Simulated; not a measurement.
Reactions of `CC[SiH](O)[SiH3]`.

Calculated with an electronic-structure code (gas phase, PBE0-D4/def2-TZVP geometries, no zero-point term in ΔE). CBS: MP2 limit from def2 TZ/QZ plus the TZ coupled-cluster correction, frozen cores. This one scheme is used for every species. Double bonds are as drawn, so ΔE can hold a change between cis and trans. def2 core potentials past Kr. For Br, Cd, Ga, Mg, Se outer-core shells are correlated without core-valence functions, which leaves a few kJ/mol of doubt a bond. Scalar relativity is left out up to krypton. One conformer a species, not always the lowest.

**Question.** Order these by ΔE at CCSD(T)/CBS, lowest first. (Best estimate.)
A. `CC[SiH](O)[SiH3]` + `F[Si](F)(F)[SeH]` → `O[SiH]([SiH3])[SeH]` + `CC[Si](F)(F)F`
B. `CC[SiH](O)[SiH3]` + `[NH2][Cd][Cl]` → `CC[SiH](N)[SiH3]` + `[OH][Cd][Cl]`
C. `CC[SiH](O)[SiH3]` + `[SiH3][NH][AlH][Cl]` → `O[SiH]([SiH3])[AlH][Cl]` + `CCN[SiH3]`
D. `CC[SiH](O)[SiH3]` + `[F][Mg][O][SiH3]` → `O[SiH]([SiH3])O[SiH3]` + `C[CH2][Mg][F]`
E. `CC[SiH](O)[SiH3]` + `[SiH3]/C=C\CCl` → `O[SiH]([SiH3])CCl` + `CC/C=C/[SiH3]`
F. `CC[SiH](O)[SiH3]` + `C[O][Ga]([OH])[Br]` → `C[O][Ga]([Br])[O][SiH3]` + `CC[SiH2]O`
G. `CC[SiH](O)[SiH3]` + `NC([SiH3])S` → `NC([SiH3])S[SiH3]` + `CC[SiH2]O`
H. `CC[SiH](O)[SiH3]` + H₂Se → `O[SiH]([SiH3])[SeH]` + `CC`

**Answer.** F (-103.3 kJ/mol), H (-80.4 kJ/mol), G (-63.9 kJ/mol), A (-33.9 kJ/mol), E (-10.5 kJ/mol), B (+29.9 kJ/mol), D (+55.3 kJ/mol), C (+174.9 kJ/mol).

Largest T1 diagnostic: 0.015, for `[OH][Cd][Cl]`.

Wall-clock times of runs on species here (3 to 16 atoms): PBE0-D4/def2-TZVP relaxation (23 runs), 2.7 s to 2.9 min each on 2 to 4 threads, plus one NVIDIA H100 GPU for 6 of the runs; PBE0-D4/def2-TZVP vibrational analysis (16 runs), 4.5 s to 9.2 min each on 2 to 4 threads, plus one NVIDIA H100 GPU for 3 of the runs. They ran on various AMD EPYC, Arm Neoverse and Intel Xeon processors (where recorded). Some hosts and some GPUs were shared, so the times are rough. The program was a development build.
